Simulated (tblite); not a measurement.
C₃H₉F₂Si₂ (doublet state).
SMILES with atom numbers: `[CH3:1][C:2]([SiH2:3][SiH3:4])[CH:5]([F:6])[F:7]` (hydrogens: H8, H9, H10 on C1; H11, H12 on Si3; H13, H14, H15 on Si4; H16 on C5)

Computed geometry: GFN2-xTB, gas phase. This method treats the open shell by occupation alone, without spin polarisation.

**Question.** What internal coordinates does the optimisation give?

**Answer.** 
```json
{"bond": "C1–C2", "length (Å)": "1.485", "order": "single"}
{"bond": "C2–Si3", "length (Å)": "1.844", "order": "single"}
{"bond": "Si3–Si4", "length (Å)": "2.340", "order": "single"}
{"bond": "C2–C5", "length (Å)": "1.476", "order": "single"}
{"bond": "C5–F6", "length (Å)": "1.359", "order": "single"}
{"bond": "C5–F7", "length (Å)": "1.383", "order": "single"}
{"bond": "C1–H8, C1–H9, C1–H10", "length (Å)": "1.091", "order": "single"}
{"bond": "Si3–H11, Si3–H12", "length (Å)": "1.468", "order": "single"}
{"bond": "Si4–H13, Si4–H14, Si4–H15", "length (Å)": "1.464", "order": "single"}
{"bond": "C5–H16", "length (Å)": "1.104", "order": "single"}
```

Bonds in one row agree within 0.01 Å and their mean is given. Orders are formal, as drawn. A selection of angles:
```json
{"angle": "C2–C1–H8", "degrees": "110.8"}
{"angle": "H8–C1–H9", "degrees": "108.7"}
{"angle": "H9–C1–H10", "degrees": "106.6"}
{"angle": "C1–C2–Si3", "degrees": "125.2"}
{"angle": "C1–C2–C5", "degrees": "114.7"}
{"angle": "Si3–C2–C5", "degrees": "118.2"}
{"angle": "C2–Si3–Si4", "degrees": "109.6"}
{"angle": "C2–Si3–H11", "degrees": "109.3"}
{"angle": "C2–Si3–H12", "degrees": "105.8"}
{"angle": "Si4–Si3–H11", "degrees": "110.8"}
{"angle": "Si4–Si3–H12", "degrees": "113.0"}
{"angle": "H11–Si3–H12", "degrees": "108.1"}
{"angle": "Si3–Si4–H13", "degrees": "112.5"}
{"angle": "Si3–Si4–H14", "degrees": "109.8"}
{"angle": "Si3–Si4–H15", "degrees": "110.8"}
{"angle": "H13–Si4–H14", "degrees": "108.1"}
{"angle": "C2–C5–F6", "degrees": "112.1"}
{"angle": "C2–C5–H16", "degrees": "114.2"}
{"angle": "F6–C5–F7", "degrees": "104.4"}
{"angle": "F6–C5–H16", "degrees": "107.6"}
{"angle": "F7–C5–H16", "degrees": "105.6"}
```

Dihedral angles: C1–C2–Si3–Si4 98° (anticlinal); C1–C2–C5–F6 173° (antiperiplanar). The mirror-image conformer, all signs reversed, is as good.

C2 (carbon bonded to 2 C and Si) is almost planar (angles 125.2°, 118.2° and 114.7°, sum 358.1°, 0.13 Å off the plane of its three neighbours). Si3 (silicon bonded to C, Si and 2 H) is distorted tetrahedral (angles from 105.8° to 113.0°). Of the pairs four or more bonds apart, F7···H10 is among the closest relative to their van der Waals radii: 2.74 Å, 103 % of the sum of Bondi's values. The C–F distances run from 1.359 Å (C5–F6, drawn single) to 1.383 Å (C5–F7, drawn single), a spread of 0.024 Å. Si4 (silicon bonded to Si and 3 H) is tetrahedral (angles from 107.5° to 112.5°).

Point group: C1 (no symmetry element, even within 0.4 Å). Its GFN2-xTB frequencies are all real (lowest 30 cm⁻¹). 3 starts were optimised and ended at 0.00, 0.02 and 0.62 kcal/mol (GFN2-xTB); the lowest of these is shown.

Wall-clock times with 16 atoms in the input: GFN2-xTB harmonic vibrations run, 0.48 s; GFN2-xTB geometry optimisation, 0.76 s. They ran on one thread of Arm Neoverse V2. Each time covers all that its run computed. The hosts were shared with other jobs, which can slow a run.
